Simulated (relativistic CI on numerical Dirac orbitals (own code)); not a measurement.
**Electric-dipole transitions in Pa LXIX**

Computed by Dirac-Coulomb-Breit CI, separate exchange-only KLI orbitals for each configuration, a model potential for QED, unscaled Slater integrals (own radial code, finite nucleus).

Configurations in the expansion (outside the closed core [Ne]): 3s²3p⁶3d⁵, 3s²3p⁵3d⁶, 3s²3p⁴3d⁷, 3s3p⁶3d⁶, 3p⁶3d⁷, 3s3p⁵3d⁷, 3s²3p⁶3d⁴4s, 3s²3p⁶3d⁴4p, 3s²3p⁴3d⁶4s, 3s²3p⁵3d⁵4s, 3s²3p⁶3d⁴4f, 3s²3p⁶3d³4s², 3s3p⁶3d⁵4s. Levels of other configurations are missing.

```tsv
λ vac (nm)	Lower	Upper	A (s⁻¹)	E lower (Ry)	E upper (Ry)
1.8409	3s²3p⁶3d⁵ ²F7/2 [8]	3s²3p⁵3d⁶ ²F°5/2 [88]	2.27e+12	15.2578	64.7581
1.8416	3s²3p⁶3d⁵ ⁴G7/2 [3]	3s²3p⁵3d⁶ ²D°5/2 [83]	3.60e+12	13.7403	63.2228
1.8417	3s²3p⁶3d⁵ ⁶S5/2 [2]	3s²3p⁵3d⁶ ⁴D°3/2 [77]	2.62e+12	12.7029	62.1813
1.8436	3s²3p⁶3d⁵ ²H11/2 [4]	3s²3p⁵3d⁶ ²G°9/2 [82]	2.86e+12	13.7865	63.2157
1.8489	3s²3p⁶3d⁵ ²G9/2 [6]	3s²3p⁵3d⁶ ²F°7/2 [84]	4.09e+12	14.4286	63.7151
1.8498	3s²3p⁶3d⁵ ⁴G11/2 [12]	3s²3p⁵3d⁶ ²H°9/2 [121]	2.82e+12	27.1460	76.4083
1.8498	3s²3p⁶3d⁵ ⁴D7/2 [13]	3s²3p⁵3d⁶ ⁴P°5/2 [122]	2.77e+12	27.1931	76.4550
1.8554	3s²3p⁶3d⁵ ²D5/2 [7]	3s²3p⁵3d⁶ ²D°3/2 [86]	3.16e+12	14.8615	63.9747
1.8584	3s²3p⁶3d⁵ ²I13/2 [15]	3s²3p⁵3d⁶ ²H°11/2 [125]	3.95e+12	27.5669	76.6022
1.8600	3s²3p⁶3d⁵ ⁴G9/2 [14]	3s²3p⁵3d⁶ ²F°7/2 [120]	2.93e+12	27.3660	76.3587
1.8604	3s²3p⁶3d⁵ ²D5/2 [1]	3s²3p⁵3d⁶ ²P°3/2 [45]	3.82e+12	0.0000	48.9826
1.8641	3s²3p⁶3d⁵ ²D5/2 [1]	3s²3p⁵3d⁶ ²D°5/2 [44]	4.35e+12	0.0000	48.8847
1.8678	3s²3p⁶3d⁵ ²G9/2 [6]	3s²3p⁵3d⁶ ²G°9/2 [82]	1.26e+12	14.4286	63.2157
1.8723	3s²3p⁶3d⁵ ²G9/2 [25]	3s²3p⁵3d⁶ ²F°7/2 [135]	3.24e+12	30.5951	79.2656
1.8862	3s²3p⁶3d⁵ ⁶S5/2 [2]	3s²3p⁵3d⁶ ²F°5/2 [68]	1.43e+12	12.7029	61.0163
1.8863	3s²3p⁶3d⁵ ²H11/2 [30]	3s²3p⁵3d⁶ ²G°9/2 [151]	3.55e+12	41.9520	90.2618
1.8901	3s²3p⁶3d⁵ ⁴G7/2 [3]	3s²3p⁵3d⁶ ²F°7/2 [76]	1.22e+12	13.7403	61.9537
1.8922	3s²3p⁶3d⁵ ²H11/2 [4]	3s²3p⁵3d⁶ ²H°11/2 [75]	3.40e+12	13.7865	61.9457
1.8923	3s²3p⁵3d⁶ ²D°5/2 [44]	3s²3p⁴3d⁷ ²D5/2 [170]	6.54e+12	48.8847	97.0407
1.8954	3s²3p⁶3d⁵ ²H11/2 [4]	3s²3p⁵3d⁶ ²G°9/2 [74]	1.02e+12	13.7865	61.8656
1.8981	3s²3p⁶3d⁵ ²G9/2 [32]	3s²3p⁵3d⁶ ²F°7/2 [152]	3.13e+12	42.6769	90.6871
1.8984	3s²3p⁵3d⁶ ⁴G°11/2 [35]	3s²3p⁴3d⁷ ⁴G11/2 [156]	2.63e+12	43.5079	91.5107
1.9210	3s²3p⁶3d⁵ ²G9/2 [6]	3s²3p⁵3d⁶ ²G°9/2 [74]	1.70e+12	14.4286	61.8656
1.9246	3s²3p⁶3d⁵ ⁴G7/2 [3]	3s²3p⁵3d⁶ ⁴D°7/2 [69]	1.23e+12	13.7403	61.0895
1.9307	3s²3p⁶3d⁵ ²F7/2 [8]	3s²3p⁵3d⁶ ²G°7/2 [78]	1.96e+12	15.2578	62.4578
1.9393	3s²3p⁶3d⁵ ²H9/2 [19]	3s²3p⁵3d⁶ ⁴F°9/2 [116]	1.62e+12	28.5904	75.5803
1.9423	3s²3p⁶3d⁵ ²D5/2 [1]	3s²3p⁵3d⁶ ⁴D°7/2 [42]	1.30e+12	0.0000	46.9176
1.9550	3s²3p⁶3d⁵ ⁴G11/2 [12]	3s²3p⁵3d⁶ ⁴G°11/2 [107]	1.74e+12	27.1460	73.7583
1.9600	3s²3p⁶3d⁵ ²I13/2 [15]	3s²3p⁵3d⁶ ²I°13/2 [109]	1.88e+12	27.5669	74.0603
2.0276	3s²3p⁶3d⁵ ²H11/2 [4]	3s²3p⁵3d⁶ ²I°13/2 [57]	5.05e+11	13.7865	58.7306
```

Terms are leading LS components. Brackets give the number of a level in order of energy, since labels repeat. The list gives strong lines, with weight on those to low levels, without lines whose two gauges differ by over a factor of 2.5, among the lowest 200 of 2800 levels, so that lines to higher ones, which can be the strongest, are missing. Levels whose partners in the same complex of configurations lie outside the list can be far off, and so can their lines. Rates are taken at the computed energies, electric ones in the length gauge.

At this charge energies of transitions that change n are usually good to better than 1 %, and those within a shell (Δn = 0) to a few per cent.

LS names give the leading component of a level, which can be under half, so a name can repeat, a term be missing and a line seem to break the LS rules.

Timing: the run behind this needed 1.8 s (wall time) on one thread (processor not recorded).
